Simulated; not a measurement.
Values are calculated unless marked as measured or tabulated.
Pd32+, configuration [Ne] 3s2 3p2.

Level of theory: Dirac Kohn-Sham, PBE, spin-unpolarised, spherical densities, finite nucleus; open shells are shared between the two j in proportion to 2j + 1; Fermi nuclear charge, rms radius 4.5318 fm (a radial shooting solver on a logarithmic mesh with Libxc functionals).

Energy parts (eV):
total: -115642.029
kinetic: 121612.223
electron-nucleus: -251964.929
Hartree: 17102.688
exchange-correlation: -2392.011

Orbitals (lengths in bohr, moments of r in powers of bohr; r(90%) holds 90 % of the orbital's charge):
orbital	occ.	eigenvalue (eV)	r(90%)	<1/r>	<r>	small-component weight
1s1/2	2	-25910.56	0.0571	48.25	0.03184	2.84e-02
2s1/2	2	-5207.141	0.210	11.25	0.1360	6.08e-03
2p1/2	2	-4972.012	0.188	11.20	0.1153	6.06e-03
2p3/2	4	-4808.006	0.194	10.56	0.1200	5.84e-03
3s1/2	2	-2012.695	0.484	4.495	0.3337	2.24e-03
3p1/2	0.666667	-1929.681	0.472	4.434	0.3187	2.19e-03
3p3/2	1.33333	-1889.834	0.482	4.273	0.3259	2.14e-03

The highest occupied level is 3p3/2 at -1889.8 eV. The density falls to 0.001 e/bohr^3 at r = 0.90 bohr. The electron density at the nucleus is 1.336e+05 e/bohr^3.

Run time: the calculation behind this took 0.06 s (wall time) on one thread (processor not recorded).
